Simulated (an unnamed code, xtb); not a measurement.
One start relaxed at several levels (xtb for GFN2-xTB, else the unnamed code in def2-TZVP; the unnamed code runs restricted): SiH(Me)3 (intended: SMILES C[SiH](C)C), torsions set: C2-Si1-C3-H9 = 180 deg, C2-Si1-C4-H12 = 120 deg.

```xyz
14

Si    -0.0723     0.3870     0.3373
C     -1.4780    -0.8836     0.5197
C     -0.0713     1.0917    -1.4298
C      1.5959    -0.4580     0.6917
H     -0.2781     1.4872     1.2993
H     -1.3551    -1.7180    -0.1657
H     -1.5114    -1.2917     1.5260
H     -2.4453    -0.4335     0.3172
H      0.7220     1.8212    -1.5641
H      0.0736     0.3124    -2.1745
H     -1.0112     1.5861    -1.6568
H      2.2621    -0.4045    -0.1654
H      1.4634    -1.5075     0.9370
H      2.1056     0.0112     1.5286
```
Charge 0, spin multiplicity 1.

The start has about Cs symmetry, which a relaxation tends to keep; saddle points are then followed down their imaginary modes, and whether a run stops on one can hang on numerical noise. Bonds are judged by distance (1.2 times the sum of covalent radii, 1.32 for bridging hydrogen, 1.5 where pieces are held stiffly; atoms across a flat four-ring of two O, N, S or halogen bridges, and doubly bridged s-block atoms, are not joined).

```tsv
level	first stationary point	lowering from it (kcal/mol)	final structure	point group	C–Si bonds (Å)	C–H bonds (Å)	Si–H bonds (Å)	lowest mode (cm⁻¹)	rough cost (core-s, shared machine)
GFN2-xTB	first-order saddle, 114i cm⁻¹	0.7	same bonds	C3v	1.903	1.086 to 1.087	1.475	102	-
PBE	minimum	0.0	same bonds	C3v	1.886	1.100 to 1.101	1.504	144	200
PBE0	minimum	0.0	same bonds	C3v	(withheld)	(withheld)	(withheld)	(withheld)	400
```

Problem. Estimate the withheld PBE0 entries.

Solution. 
- PBE0, C–Si bonds (Å): 1.875
- PBE0, C–H bonds (Å): 1.093 to 1.094
- PBE0, Si–H bonds (Å): 1.495
- PBE0, lowest mode (cm⁻¹): 147
